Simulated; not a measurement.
Au(CO)Cl (AuCClO). Total charge 0; triplet. Geometry PBE-D4/def2-TZVP, that of the neutral singlet; atoms count from 1.

```tsv
atom	x (Å)	y (Å)	z (Å)
Au1	0.538	-0.395	0.041
C2	-0.978	0.714	-0.073
O3	-1.900	1.390	-0.142
Cl4	2.340	-1.709	0.174
```

In the def2 sets Au takes a core potential; there is no spin–orbit coupling. At PBE0-D4/def2-TZVP a singlet of charge 0 lies 4.89 eV below the triplet at the same geometry.

Estimate the Mulliken populations from the PBE0/def2-TZVP orbitals of the program.


```csv
atom,charge (e),spin (α − β),d electrons
Au1,0.46,0.65,9.21
C2,-0.25,0.58,–
O3,-0.09,0.24,–
Cl4,-0.12,0.53,–
```
Mulliken values and Mayer orders depend strongly on the basis.

Where does the spin sit?

Summed by element: Au 0.65, C 0.58, O 0.24, Cl 0.53, of 2 unpaired in all. Largest on single atoms: Au1 0.65, C2 0.58, Cl4 0.53.

And the Mayer bond orders between bonded heavy atoms (over 0.3)?

Au1–C2 1.20 (1.88 Å); Au1–Cl4 1.07 (2.23 Å); C2–O3 2.19 (1.14 Å).
